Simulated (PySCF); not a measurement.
The PySCF input:
```python
from pyscf import gto, scf, dft, solvent

mol = gto.M(
    atom='''
C    -0.012982    0.003921   -1.250229
Si    0.006698   -0.002023    0.645100
H    -0.011472   -1.007123   -1.648301
H    -0.896506    0.506413   -1.634364
H     0.856732    0.516187   -1.652539
H     0.004136    1.376816    1.139467
H    -1.179771   -0.700412    1.145246
H     1.210993   -0.687083    1.120463
''',
    basis='6-31g',
    charge=0,
    spin=0,
    verbose=4,
)

mf = dft.RKS(mol)
mf.xc = 'pbe0'
mf = mf.PCM()
mf.with_solvent.method = 'IEF-PCM'
mf.with_solvent.eps = 46.826
mf.with_solvent.vdw_scale = 1.1
mf.kernel()
mf.analyze()
```

### Question
What HOMO energy does PBE0/6-31G, IEF-PCM(dimethylsulfoxide) in PySCF give?

### Answer
-8.93 eV

### Question
Estimate the number of basis functions that PBE0/6-31G, IEF-PCM(dimethylsulfoxide) returns for this input.

### Answer
34

### Question
Predict the total energy from PBE0/6-31G, IEF-PCM(dimethylsulfoxide).

### Answer
-330.9633 Eh

### Question
Give the dipole moment at the level PBE0/6-31G, IEF-PCM(dimethylsulfoxide).

### Answer
0.78 D
